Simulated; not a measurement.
Reaction (formal exchange of groups at a Ge–C bond): `[OH][GeH2][CH2][SiH](O)Cl` + `[SnH4]` → `[OH][GeH2][SnH3]` + `C[SiH](O)Cl`

Isolated molecules relaxed with PBE0-D4/def2-TZVP; ΔE leaves out vibrations. CBS: MP2 limit from def2 TZ/QZ plus the TZ coupled-cluster correction, frozen cores. Functionals use def2-TZVPP. B3LYP here is the variant with VWN-RPA as its local correlation; programs differ in this. Elements past krypton have def2 core potentials. For Ge, Sn outer-core shells are correlated without core-valence functions, which leaves a few kJ/mol of doubt a bond. Scalar relativity is left out up to krypton. One conformer a species, not always the lowest.

```
             level  ΔE (kJ/mol)  difference from CCSD(T)/CBS
            PBE-D4        -33.3                         -6.3
         r2SCAN-D4        -29.3                         -2.3
           PBE0-D4        -30.1                         -3.1
          B3LYP-D4        -30.8                         -3.8
           ωB97X-V        -23.9                          3.1
           ωB97M-V        -24.4                          2.6
            B2PLYP        -31.2                         -4.2
               PBE        -38.9                        -11.9
            r2SCAN        -31.1                         -4.1
              PBE0        -35.1                         -8.1
             B3LYP        -39.8                        -12.8
     HF/def2-TZVPP        -34.1                         -7.1
    MP2/def2-TZVPP        -19.4                          7.6
SCS-MP2/def2-TZVPP        -21.6                          5.4
   CCSD/def2-TZVPP        -21.5                          5.5
CCSD(T)/def2-TZVPP        -18.9                          8.1
     HF/def2-QZVPP        -35.5                         -8.5
    MP2/def2-QZVPP        -24.5                          2.5
SCS-MP2/def2-QZVPP        -26.1                          0.9
      HF/CBS(def2)        -35.6                         -8.6
     MP2/CBS(def2)        -27.5                         -0.5
    CCSD/CBS(def2)        -29.6                         -2.6
       CCSD(T)/CBS        -27.0                            0
```

Largest T1 diagnostic among the species: 0.013.

From PBE to PBE0 (25 % exact exchange), in def2-TZVPP and without D4, ΔE moves by +3.9 kJ/mol. In def2-TZVPP, CCSD(T) changes the Hartree–Fock value by +15.2 kJ/mol (the triples alone add +2.6 kJ/mol) and MP2 changes it by +14.7 kJ/mol.

CCSD(T)/CBS has its own doubt, a few kJ/mol and more with outer-core shells, so smaller differences from it don't rank the levels.

Wall-clock times of runs on species here (5 to 13 atoms): PBE-D4/def2-TZVPP single point (4 runs), 0.71 to 5.5 s each on 2 to 4 threads, plus one NVIDIA H100 GPU for one of the runs; CCSD(T)/def2-QZVPP single point, 3.9 s on one NVIDIA H100 GPU, with 2 threads; r2SCAN-D4/def2-TZVPP single point (4 runs), 1.1 to 7 s each on 2 to 4 threads, plus one NVIDIA H100 GPU for one of the runs; wB97M-V/def2-TZVPP single point (4 runs), 3.3 to 17 s each on 2 to 4 threads, plus one NVIDIA H100 GPU for one of the runs; PBE0-D4/def2-TZVP relaxation (4 runs), 2.6 to 74 s each on 2 to 4 threads, plus one NVIDIA H100 GPU for one of the runs; PBE0-D4/def2-TZVP vibrational analysis (3 runs), 22 s to 2.5 min each on 2 to 4 threads. They ran on AMD EPYC 7R13 or Arm Neoverse V1 (where recorded). Some hosts and some GPUs were shared, and the program was a development build.
